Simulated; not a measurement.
Fr22+, 65 electrons, occupied as [Kr] 4d10 4f14 5s2 5p3 (the NIST ground configuration). Calculated with a radial shooting solver on a logarithmic mesh with Libxc functionals: Dirac Kohn-Sham, exchange-only PBE, spin-unpolarised, spherical densities, finite nucleus; open shells fill j = l - 1/2 first; Fermi nuclear charge, rms radius 5.6951 fm.

Spin-orbit splittings of the eigenvalues, e(l+1/2) - e(l-1/2), with zeta = 2 splitting/(2l+1) and mean radii in bohr:

shell	occ.	splitting (eV)	zeta (eV)	<r> j=l-1/2	<r> j=l+1/2
2p	6	2910	1940	0.05010	0.05965
3p	6	661.6	441.0	0.1505	0.1677
3d	10	138.1	55.25	0.1451	0.1502
4p	6	169.4	112.9	0.3476	0.3820
4d	10	31.87	12.75	0.3805	0.3909
4f	14	8.039	2.297	0.3829	0.3879
5p	3	46.57	31.05	0.7214	0.7766

Time and hardware: the run behind this took 0.13 s (wall time) on one thread (processor not recorded).
